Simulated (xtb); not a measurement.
C$_{6}$H$_{5}$O as the 3-hydroxyphenyl radical (not phenoxyl), doublet, geometry from GFN2-xTB.

xtb was given this input:
```
$ xtb mol.xyz --gfn 1 --uhf 1 --etemp 5000 --json

# file mol.xyz
12

O     -2.26745109     0.04900751    -0.04407530
C     -0.90878131     0.00479194    -0.01862883
C     -0.28778686    -1.24945281    -0.08708222
C      1.07058195    -1.27637353    -0.06051965
C      1.88638811    -0.18568950     0.02726349
C      1.25874993     1.05531763     0.09471935
C     -0.12137824     1.14673295     0.07188874
H     -2.56875278     0.96399006     0.00902401
H     -0.89964724    -2.13451201    -0.15727072
H      2.96166543    -0.26373796     0.04460819
H      1.85681909     1.95241617     0.16540174
H     -0.59711732     2.11782365     0.12499382
```

Problem. What does this run give for the total energy (a free energy at this electronic temperature), dipole moment, partial charges in atom order?

Solution. 
```
Property                                                                                                                                                                   Value
-----------------------------------------------------------  -------------------------------------------------------------------------------------------------------------------
total energy (a free energy at this electronic temperature)                                                                                                          -19.9715 Eh
dipole moment                                                                                                                                                             3.17 D
partial charges in atom order                                O1 -0.51, C2 0.27, C3 -0.05, C4 -0.08, C5 -0.03, C6 -0.01, C7 -0.10, H8 0.36, H9 0.05, H10 0.03, H11 0.03, H12 0.03
```
